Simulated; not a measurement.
`[CH3][Al]([F])[S][SiH3]` + `[OH][SbH2]` → `[SiH3][O][SbH2]` + `[CH3][Al]([F])[SH]`  (ligand exchange at the Si–S bond)

Computed with an electronic-structure code on PBE0-D4/def2-TZVP structures; ΔE is electronic, products minus reactants. CCSD(T)/CBS is the MP2 limit (def2-TZVPP, def2-QZVPP) plus CCSD(T) − MP2 in def2-TZVPP, frozen cores. DFT in def2-TZVPP. Elements past krypton have def2 core potentials. For Sb outer-core shells are correlated without core-valence functions, which leaves a few kJ/mol of doubt a bond. Each species was taken in one conformer, which may not be the lowest.

CCSD(T)/CBS gives -0.39 eV.

**Question.** Another level gave -0.39 eV. Which?
A. ωB97X-V/def2-TZVPP
B. CCSD/def2-TZVPP
C. PBE-D4/def2-TZVPP
D. PBE0/def2-TZVPP

**Answer.** A. ωB97X-V -0.39, PBE-D4 -0.24, CCSD/def2-TZVPP -0.46, PBE0 -0.30 eV.

Largest T1 diagnostic among the species: 0.014.

From PBE to PBE0 (25 % exact exchange), in def2-TZVPP and without D4, ΔE moves by −0.04 eV. The D4 term adds +0.04 eV with B3LYP and +0.02 eV with PBE0; it sums over pairs of atoms, weighted by their polarisabilities, and B3LYP, whose exchange is more repulsive, gets the larger term.

B3LYP here is the variant with VWN-RPA as its local correlation; programs differ in this.

CCSD(T)/CBS has its own doubt, a few kJ/mol and more with outer-core shells, so smaller differences from it don't rank the levels.

Wall-clock times of runs on species here (5 to 11 atoms): PBE-D4/def2-TZVPP single point (4 runs), 1.2 to 2.5 s each on 2 to 4 threads; PBE0-D4/def2-TZVP vibrational analysis (3 runs), 27 to 90 s each on 2 threads. They ran on Arm Neoverse V1 or Arm Neoverse V2 (where recorded). Some hosts were shared, so the times are rough. The program was a development build.
